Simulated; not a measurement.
Candidate structures and what became of them. Al2H4O3. Multiplicity 1 throughout.

A. [OH][AlH][O][AlH][OH]
B. [OH][Al]([OH])[O][AlH2]
C. [OH][AlH][Al]([OH])[OH]

Question: Pick the start whose final structure lies lowest (B3LYP (VWN5)/def2-TZVP, restricted).

Answer: A (final structure: same bonds).

|  | first stationary point | final structure | ΔE (kcal/mol) |
|---|---|---|---|
| A | minimum | same bonds | 0.0 |
| B | minimum | same bonds | 4.0 |
| C | minimum | same bonds | 38.9 |

ΔE is the electronic energy of the final structure above the lowest one found. Bonds are judged by distance (1.2 times the sum of covalent radii, 1.32 for bridging hydrogen, 1.5 where pieces are held stiffly; atoms across a flat four-ring of two O, N, S or halogen bridges, and doubly bridged s-block atoms, are not joined). A few starts can't show that the lowest structure is among them. Each isomer stands in the conformation that its start led to.
